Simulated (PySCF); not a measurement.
Computed, not measured: delta-SCF UKS SCAN, pcX-2 on the ionised atom, pcseg-1 elsewhere, spin-free X2C (PySCF). Geometries: GFN2-xTB; isolated species, one conformer each. Kα1 is taken as the energy difference of the 1s-hole and 2p3/2-hole states at the ground state's geometry. Spin–orbit and ligand-field terms were added within each 2p shell after the spin-free SCF.

```
                                             site  Si 2p3/2 (eV)
Si5 in `[F:1][Si:2]([F:3])([F:4])[SiH2:5][PH2:6]`         107.46
  Si2 in `[CH3:1][SiH:2]1[CH2:3][SiH2:4][CH2:5]1`         106.14
                       silicon in `[SiH3]c1sccc1`         106.72
```

Q: What are the Si 1s binding energies, and the Kα1 emission energies that follow?

A: 
```
                                             site      bonded to  1s (eV)  2p3/2 (eV)  Kα1 = 1s − 2p3/2 (eV)
  Si2 in `[CH3:1][SiH:2]1[CH2:3][SiH2:4][CH2:5]1`      3 C and H  1845.94      106.14                1739.80
                       silicon in `[SiH3]c1sccc1`      C and 3 H  1846.47      106.72                1739.75
Si5 in `[F:1][Si:2]([F:3])([F:4])[SiH2:5][PH2:6]`  2 H, P and Si  1847.13      107.46                1739.67
```

Ranges: 1s 1.19 eV, 2p3/2 1.32 eV, Kα1 0.13 eV. A straight-line fit of 1s on 2p3/2 has slope 0.90.

Cost: 3 timed runs behind this (inputs of 10 to 15 atoms) took 59 s to 1.8 min of wall time each, on one thread of Intel Xeon at 2.7 GHz (where recorded). Some hosts were shared with other jobs, which can slow a run.
